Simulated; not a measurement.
The inner images of a band of CH₄O₂SSi (9 atoms, charge 0, multiplicity 1) are given out of order.

Method: RKS PBE-D4/6-31G.

First end point:

```xyz
9
Properties=species:S:1:pos:R:3
O -1.957 1.331 0.309
C -0.755 0.703 0.463
S 0.244 0.865 1.845
O -0.489 -0.045 -0.617
Si 1.041 -1.013 -0.727
H -2.134 1.877 1.117
H 2.227 -0.086 -0.697
H 0.845 -1.637 -2.082
H 1.067 -2.041 0.372
```

Last end point:

```xyz
9
Properties=species:S:1:pos:R:3
O -0.063 0.751 1.282
C -1.034 0.758 0.288
S -2.478 1.635 0.382
O -0.664 -0.021 -0.739
Si 0.899 -0.947 -0.778
H -0.351 1.330 2.032
H 2.059 0.014 -0.721
H 0.797 -1.624 -2.117
H 0.924 -1.942 0.354
```

Q: Put them in order from the first end to the last, with their energies above the first end.
A.
```xyz
9
Properties=species:S:1:pos:R:3
O -0.644 1.866 0.433
C -0.934 0.534 0.638
S -1.689 -0.058 2.042
O -0.574 -0.198 -0.425
Si 0.950 -0.987 -0.886
H -0.974 2.382 1.214
H 1.966 0.058 -1.285
H 0.554 -1.852 -2.047
H 1.433 -1.791 0.298
```
B.
```xyz
9
Properties=species:S:1:pos:R:3
O -0.348 1.694 0.563
C -0.982 0.472 0.694
S -2.065 0.108 1.949
O -0.651 -0.371 -0.290
Si 0.920 -0.925 -0.935
H -0.663 2.286 1.295
H 1.866 0.211 -1.240
H 0.521 -1.676 -2.174
H 1.490 -1.843 0.120
```
C.
```xyz
9
Properties=species:S:1:pos:R:3
O -1.044 1.983 0.380
C -0.844 0.637 0.554
S -1.260 -0.202 1.983
O -0.310 0.132 -0.562
Si 1.005 -1.040 -0.823
H -1.464 2.346 1.201
H 2.119 -0.194 -1.386
H 0.494 -2.018 -1.845
H 1.393 -1.689 0.481
```
D.
```xyz
9
Properties=species:S:1:pos:R:3
O 0.057 1.188 0.982
C -1.049 0.404 0.687
S -2.544 0.548 1.470
O -0.774 -0.474 -0.289
Si 0.863 -0.800 -0.995
H -0.186 1.839 1.688
H 1.598 0.473 -1.326
H 0.502 -1.576 -2.230
H 1.621 -1.648 -0.004
```
E.
```xyz
9
Properties=species:S:1:pos:R:3
O -1.454 1.862 0.255
C -0.742 0.723 0.522
S -0.769 -0.063 2.042
O -0.057 0.369 -0.573
Si 1.062 -1.026 -0.771
H -1.949 2.112 1.078
H 2.311 -0.392 -1.322
H 0.392 -1.910 -1.790
H 1.295 -1.722 0.541
```
F.
```xyz
9
Properties=species:S:1:pos:R:3
O -0.105 1.457 0.750
C -1.020 0.417 0.716
S -2.378 0.328 1.727
O -0.702 -0.497 -0.208
Si 0.893 -0.864 -0.963
H -0.399 2.114 1.432
H 1.726 0.364 -1.226
H 0.492 -1.556 -2.235
H 1.581 -1.809 -0.009
```
G.
```xyz
9
Properties=species:S:1:pos:R:3
O -1.729 1.621 0.210
C -0.750 0.714 0.504
S -0.224 0.377 2.099
O -0.306 0.156 -0.630
Si 1.053 -1.025 -0.757
H -2.051 2.016 1.060
H 2.301 -0.221 -1.014
H 0.638 -1.812 -1.969
H 1.158 -1.873 0.480
```

A: G (+0.07 eV), E (+0.11 eV), C (+0.22 eV), A (+0.35 eV), B (+0.29 eV), F (+0.19 eV), D (+0.13 eV).

Run time: 4.5 min on 1 thread of Arm Neoverse V1, on a shared host, peak memory 0.11 GiB.
